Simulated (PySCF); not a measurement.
Structure from NMR data

The spectra below were simulated for a compound C₃H₁₂O₂Si₃.

1H NMR (400 MHz, computed): δ 9.53 (s, 1H), 5.12 (s, 2H), 4.15 (s, 6H), 3.71 (s, 3H).

13C{1H} NMR (computed): δ 210.1 (CH), 54.0 (CH3), 30.6 (C).

Computational details: structure optimised with GFN2-xTB, shieldings: GIAO PBE0/pcSseg-1, in PySCF (non-relativistic Hamiltonian, one averaged value for each set of equivalent atoms, isolated molecule, single conformer).

Shifts are taken against calculated references (same method and geometry level): TMS for 1H and 13C.

Which candidate is it?
A. CO[SiH2]C([SiH3])([SiH3])C=O
B. CCC(=O)[SiH2]O[SiH2][SiH3]
C. C[SiH2]CC(=O)O[SiH2][SiH3]
D. [SiH3]O/C=C/C[SiH2]O[SiH3]

Results:

A. 

The formula gives 1 degree of unsaturation (no ring in the answer). 3 carbon signals for 3 carbons: no two carbons are equivalent. Carbon types of the structure: 1 × C, 1 × CH, 1 × CH3, leaving 8 H on heteroatoms. δC 210.1: aldehyde carbonyl carbon; the double bond to the heteroatom, with no lone-pair donor beside it, deshields it most. δC 54.0: methyl carbon bonded to O; pulled downfield by the heteroatom. δC 30.6: fully substituted sp3 carbon bonded to 3 Si, α to a carbonyl; the adjacent C=O deshields it moderately. δH 9.53: hydrogen on an aldehyde carbonyl carbon; deshielded by the polar, anisotropic C=O bond. δH 3.71: hydrogen on a methyl carbon bonded to O; its carbon carries O, hence the downfield position.

The others: CCC(=O)[SiH2]O[SiH2][SiH3] would give 5 signals for carbon-bound and other non-exchanging H, not 4; [SiH3]O/C=C/C[SiH2]O[SiH3] would give 6 signals for carbon-bound and other non-exchanging H, not 4; C[SiH2]CC(=O)O[SiH2][SiH3] would give 5 signals for carbon-bound and other non-exchanging H, not 4.

Shifts are as computed. Against solution values, carbons near 30 ppm lie about +3 ppm off and those near 130 ppm about +5 ppm. Of 1211 compounds with measured shifts, 218 miss one by over three times the rms of a fit or turn the order of signals round; such compounds aren't used in these exercises. Multiplicities follow the n + 1 count of equivalent neighbours, as no J values were calculated; m marks all less simple cases, F and P coupling included.

Run times: 4 timed runs behind this (PBE0/pcSseg-1 NMR shielding; inputs of 20 atoms) took 67 s to 2.3 min of wall time each, on one thread of various Arm Neoverse and Intel Xeon processors. The hosts were shared with other jobs.
